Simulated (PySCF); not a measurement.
## Broadened absorption spectrum of cyclo-(Me2SnO)2

Compound: cyclo-(Me2SnO)2, C4H12O2Sn2.
Cartesian coordinates in Å at the PBE0-D3(BJ)/def2-SVP level; atoms count from 1:
```xyz
20
C4H12O2Sn2 angstrom
Sn    -1.172   -0.770   -0.459
C     -2.548    0.032   -1.892
C     -1.559   -2.747    0.272
O     -0.750    0.523    1.027
Sn     1.171    0.788    0.475
C      1.547    2.764   -0.264
C      2.535   -0.042    1.904
O      0.749   -0.510   -1.008
H     -3.573   -0.300   -1.674
H     -2.499    1.128   -1.849
H     -2.261   -0.308   -2.898
H     -0.679   -3.372    0.066
H     -1.714   -2.687    1.358
H     -2.446   -3.188   -0.204
H      1.764    2.693   -1.339
H      2.392    3.237    0.255
H      0.639    3.365   -0.116
H      2.023   -0.107    2.874
H      2.801   -1.053    1.567
H      3.443    0.569    2.004
```

Method: TDDFT PBE0/def2-SVPD, vertical, gas phase, core orbitals frozen in the response, def2 core potentials past Kr in PySCF 2.14.0, density-fitted response routines. Spin–orbit coupling is left out.

Computed states:

```tsv
state	E (eV)	f
S1	5.43	0.0001
S2	5.60	0.205
S3	5.68	0.0006
S4	5.74	0.052
S5	5.80	0.0001
S6	5.90	0.017
S7	6.38	0.0000
S8	6.54	0.0000
S9	6.58	0.0001
S10	6.75	0.0003
```

Each state is given a Gaussian of 0.25 eV full width at half maximum, with ε(max) = 2.175×10⁸ f / Δν̃ (Δν̃ the width in cm⁻¹). The width is an assumption, not a result. The curve ends short of the highest state used, and states not computed would add to its high-energy end.

Task: Give the broadened spectrum and its maxima.

Result: 
(E (eV), ε (L mol⁻¹ cm⁻¹)): (5.05, 0), (5.10, 0), (5.15, 3), (5.19, 14), (5.24, 73), (5.29, 318), (5.34, 1118), (5.38, 2616), (5.43, 6234), (5.48, 11976), (5.53, 18609), (5.57, 22836), (5.62, 24769), (5.67, 22548), (5.72, 17756), (5.76, 13573), (5.81, 9136), (5.86, 5945), (5.91, 3779), (5.96, 2296), (6.00, 1447), (6.05, 722), (6.10, 305), (6.15, 107)

Maxima: 221 nm (5.62 eV), ε about 25000, made up of S2 (88%) and S4 (11%) (ε in L mol⁻¹ cm⁻¹; maxima over ε = 5, shares over 10%).

Task: Does any computed singlet lie in the visible range?

Result: No computed singlet lies in the visible range (380 to 750 nm); the lowest, at 229 nm, stands 2.16 eV above its violet end (3.26 eV).

Task: Coming from long wavelengths, where does ε first pass 100 L mol⁻¹ cm⁻¹?

Result: At about 236 nm (5.25 eV), 0.17 eV below S1.

Task: What would ε be at 5.62 eV, the highest of these maxima, with half the width (0.125 eV)?

Result: About 42100 L mol⁻¹ cm⁻¹ against 24800, a factor of about 1.7; a lone state at its own centre would give exactly 2.

One conformer stands for the species.

Run time: the TDDFT PBE0/def2-SVPD run behind this (20 atoms in its input) took 2.7 min on one thread of Intel Xeon Platinum 8375C, with a peak memory of 1.5 GiB. The host was shared with other jobs.
